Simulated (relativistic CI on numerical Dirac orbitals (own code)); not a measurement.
**What each ingredient does to the levels of Ac15+**

Base calculation: Dirac-Coulomb-Breit CI, separate exchange-only KLI orbitals for each configuration, a model potential for QED, unscaled Slater integrals.

Configurations in the expansion (outside the closed core [Kr] 4d10 4f14): 5s²5p⁶5d⁶, 5s²5p⁶5d⁵5f, 5s²5p⁵5d⁷, 5s²5p⁶5d⁵6s, 5s²5p⁴5d⁸, 5s²5p⁶5d⁵6p, 5s²5p⁶5d⁵5g, 5s²5p⁶5d⁴6s², 5s5p⁶5d⁷, 5s²5p⁶5d⁴5f6s, 5s²5p⁶5d⁵6d, 5p⁶5d⁸, 5s²5p⁶5d⁵7s, 5s5p⁶5d⁵6s², 5s5p⁶5d⁶6s, 5p⁶5d⁷6s. Levels of other configurations are missing.

Variants: (1) valence Slater integrals scaled by 0.9; (2) configuration mixing switched off. Shifts of the energy above 5s²5p⁶5d⁶ ⁵D4, in cm⁻¹, for the lowest level and the first level of each name with at least 55 % of one term (blank where a level changes its place among those of its configuration and J or its character, or is not in the variant):

```json
{"Level": "5s²5p⁶5d⁶ ⁵D4", "Base": "0.0", "Δ(1)": "0.0", "Δ(2)": "0.0"}
{"Level": "5s²5p⁶5d⁶ ⁵D3", "Base": "44859.6", "Δ(1)": "+1090.7", "Δ(2)": "-850.5"}
{"Level": "5s²5p⁶5d⁶ ⁵D1", "Base": "51308.9", "Δ(1)": "+589.5", "Δ(2)": "+380.0"}
{"Level": "5s²5p⁶5d⁶ ³G5", "Base": "66567.1", "Δ(1)": "-1560.4", "Δ(2)": "-1357.9"}
{"Level": "5s²5p⁶5d⁶ ³H6", "Base": "68518.5", "Δ(1)": "-1785.2", "Δ(2)": "-2503.6"}
{"Level": "5s²5p⁶5d⁶ ³H5", "Base": "123533.0", "Δ(1)": "-1520.7", "Δ(2)": "-1746.8"}
{"Level": "5s²5p⁶5d⁶ ¹I6", "Base": "132223.8", "Δ(1)": "-2553.7", "Δ(2)": "-2836.9"}
{"Level": "5s²5p⁶5d⁶ ¹G4", "Base": "142408.1", "Δ(1)": "-3558.0", "Δ(2)": "+1113.2"}
{"Level": "5s²5p⁶5d⁶ ¹S0", "Base": "211797.4", "Δ(1)": "-7301.5", "Δ(2)": "+5811.3"}
```

At this charge energies of transitions that change n are usually good to better than 1 %, and those within a shell (Δn = 0) to a few per cent. Terms inside the open d or f shell come out 10 to 20 % too wide with unscaled integrals. Levels and lines within the n = 5 or 6 shells can be off by up to 10 % or somewhat more, and those that change n by about 2 %, since core polarisation is missing.

Ionisation energy from the two ground configurations alone: base 329.911 eV. The NIST ASD value (theoretical) is 330 eV.

LS names give the leading component of a level, which can be under half, so a name can repeat, a term be missing and a line seem to break the LS rules.

Time and hardware: 3 timed runs behind this took 3.9 to 4.1 s of wall time each, on one thread (processor not recorded).
